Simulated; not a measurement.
Gas-phase electronic energies from the program, PBE0-D4/def2-TZVP geometries. CBS: MP2 limit from def2 TZ/QZ plus the TZ coupled-cluster correction, frozen cores. This one scheme is used for every species. Functionals use def2-TZVPP. Open shells (•) are unrestricted, without spin–orbit coupling. Each species was taken in one conformer, which may not be the lowest.

Reaction (homolysis of the C–S bond): `CS[Si](F)(F)Cl` → `[CH3]`• + `F[Si](F)([S])Cl`•

| species | ωB97M-V energy (Eh) |
| --- | --- |
| `CS[Si](F)(F)Cl` | -1387.72781 |
| `[CH3]`• | -39.81899 |
| `F[Si](F)([S])Cl`• | -1347.77955 |

(1) Work out ΔE.

(2) What do rigid-rotor, harmonic-oscillator terms from PBE0-D4/def2-TZVP frequencies (298.15 K, 1 bar) make of the CCSD(T)/CBS value? (Best estimate.)

Largest T1 diagnostic among the species: 0.012.

Answers

(1) ΔE = (-39.81899) + (-1347.77955) − (-1387.72781) = 0.12927 Eh = +339.4 kJ/mol. CCSD(T)/CBS gives +337.9 kJ/mol.

(2) The calculation gave: ΔZPE = -22.3 kJ/mol, ΔH = +320.2 kJ/mol, ΔS = 152 J/(mol·K), ΔG = +274.9 kJ/mol. Open shells count their whole term as degenerate.

Leaving LDA and LC-ωPBE aside and taking each functional with its dispersion term where it has one, the values, not all of them listed here, spread over 34.4 kJ/mol, from BHLYP-D4 to PBE-D4. LDA lies +73.4 kJ/mol from PBE without D4, its usual overbinding. From BLYP to BHLYP (50 % exact exchange), in def2-TZVPP and without D4, ΔE moves by −3.4 kJ/mol: exact exchange takes away binding that semilocal exchange gives to molecules.

Wall times of runs on species here (4 to 9 atoms): PBE-D4/def2-TZVPP single point (3 runs), 0.45 to 8.5 s each on 2 to 4 threads; LC-wPBE/def2-TZVPP single point, 9.5 s on 4 threads; wB97M-V/def2-TZVPP single point (3 runs), 1.4 to 48 s each on 2 to 4 threads; CCSD(T)/def2-TZVPP single point (3 runs), 1.1 s to 4.4 min each on 2 to 4 threads. The processor was Arm Neoverse V1 (where recorded). Some hosts were shared, and the program was a development build.
